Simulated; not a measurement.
Values are calculated unless marked as measured or tabulated.
Kinetic energies: the exact non-interacting value of the Kohn-Sham orbitals and orbital-free approximations, in hartree. Species: Ca [Ar] 4s2; Mt4+ [Rn] 5f14 6d5; Ba+ [Xe] 6s1. Code: a radial shooting solver on a logarithmic mesh with Libxc functionals. Model: non-relativistic Kohn-Sham, exchange-only LDA, spin-polarised, spherical densities, point nucleus. Every spin shell is full or empty, so the densities are truly spherical. Functionals are evaluated on that one density, not self-consistently.

| functional | Ca | Mt4+ | Ba+ |
|---|---|---|---|
| exact | 674.160 | 38362.3 | 7874.58 |
| Thomas-Fermi | 627.25 | 36764 | 7468.6 |
| von Weizsacker | 381.37 | 12229 | 3151.5 |
| TF + vW | 1008.6 | 48993 | 10620 |
| TF + vW/9 | 669.63 | 38123 | 7818.7 |
| LC94 | 674.59 | 38378 | 7876.9 |
| revAPBEK | 677.48 | 38427 | 7893.7 |
| Perdew 92 | 669.71 | 38125 | 7819.4 |
| LKT | 861.79 | 43798 | 9316.8 |
| Ernzerhof | 673.11 | 38191 | 7839.1 |

Run times: 3 timed runs behind this took 0.13 to 0.31 s of wall time each, on one thread (processor not recorded).
